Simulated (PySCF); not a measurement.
As2BH5O. Atoms are numbered in the order given.

```xyz
9

B      0.6537    -0.2752     0.0708
As    -0.9324    -1.0490     1.1431
H     -0.5298    -2.5176     0.9630
H     -1.8751    -1.0592    -0.0563
As     0.3575     1.3046    -1.2113
H      1.5069     2.1460    -0.6605
H     -0.6977     1.9821    -0.3395
O      1.9114    -0.7573     0.1609
H      2.0084    -1.5520     0.7033
```

Coordinates come from a B3LYP-D3(BJ)/def2-SVP optimisation. This is a generated structure with no PubChem entry under its InChIKey; it may be hypothetical. The values are those of a single conformer.

Method: PySCF with HF/def2-TZVP.

Atomic charges (e):

```
atom  Löwdin  meta-Löwdin
----  ------  -----------
B1     -1.08         0.16
As2     0.38         0.09
H3     -0.02        -0.05
H4     -0.01        -0.04
As5     0.40         0.11
H6     -0.01        -0.04
H7     -0.02        -0.05
O8      0.15        -0.54
H9      0.21         0.36
```

**Question.** Give the Mayer and Wiberg (Löwdin basis) orders of the bonds. (Estimate from the structure and the level; the computed values follow.)

**Answer.** 
| bond | Mayer | Wiberg |
|---|---|---|
| B1–As2 | 1.07 | 1.44 |
| As2–H3 | 0.97 | 0.94 |
| As2–H4 | 0.97 | 0.94 |
| B1–As5 | 1.08 | 1.44 |
| As5–H6 | 0.97 | 0.94 |
| As5–H7 | 0.97 | 0.94 |
| B1–O8 | 1.27 | 2.05 |
| O8–H9 | 0.86 | 0.94 |
